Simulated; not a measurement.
All-electron atom: Po+ in [Hg] 6p3 (the NIST ground configuration).

All-electron calculation, scalar-relativistic Kohn-Sham, PBE, spin-polarised, spherical densities, finite nucleus; open shells are filled with parallel spins first (spin-orbit coupling, left out, can overturn this in heavy ions); Fermi nuclear charge, rms radius 5.5628 fm. Program: a radial shooting solver on a logarithmic mesh with Libxc functionals.

Energy parts (eV):
| part | energy |
|---|---|
| total | -603689.01 |
| kinetic | 686653.65 |
| electron-nucleus | -1509666.53 |
| Hartree | 230276.92 |
| exchange-correlation | -10953.05 |

Orbitals (lengths in bohr, moments of r in powers of bohr; r(max) is where P^2 peaks):
orbital	occ.	eigenvalue (eV)	r(max)
1s up	1	-93219.03	0.009481
1s down	1	-93218.98	0.009481
2s up	1	-16832.93	0.05526
2s down	1	-16832.92	0.05526
2p up	3	-14366.05	0.04622
2p down	3	-14366.02	0.04622
3s up	1	-4091.896	0.1559
3s down	1	-4091.867	0.1559
3p up	3	-3389.180	0.1565
3p down	3	-3389.146	0.1565
3d up	5	-2692.667	0.1275
3d down	5	-2692.637	0.1275
4s up	1	-958.0741	0.3496
4s down	1	-958.0248	0.3496
4p up	3	-727.7628	0.3697
4p down	3	-727.7101	0.3697
4d up	5	-467.3935	0.3748
4d down	5	-467.3338	0.3748
4f up	7	-181.5889	0.3346
4f down	7	-181.5209	0.3346
5s up	1	-180.2100	0.7531
5s down	1	-180.0652	0.7532
5p up	3	-114.6591	0.8394
5p down	3	-114.5141	0.8396
5d up	5	-41.7764	0.9977
5d down	5	-41.3895	0.9966
6s up	1	-25.6500	1.789
6s down	1	-23.8041	1.762
6p up	3	-13.7745	2.242
6p down	0	-11.6524	2.224

The highest occupied level is 6p up at -13.774 eV. The spin density at the nucleus is -20.36 e/bohr^3 (1s -1.20, 2s 0.42, 3s 0.42, 4s 0.18, 5s 1.09, 6s -21.27). The electron density at the nucleus is 3.488e+06 e/bohr^3 (large components only). The density falls to 0.001 e/bohr^3 at r = 4.33 bohr. Spin moment in Bohr magnetons: 3.

The run behind this needed 0.31 s (wall time) on one thread (processor not recorded).
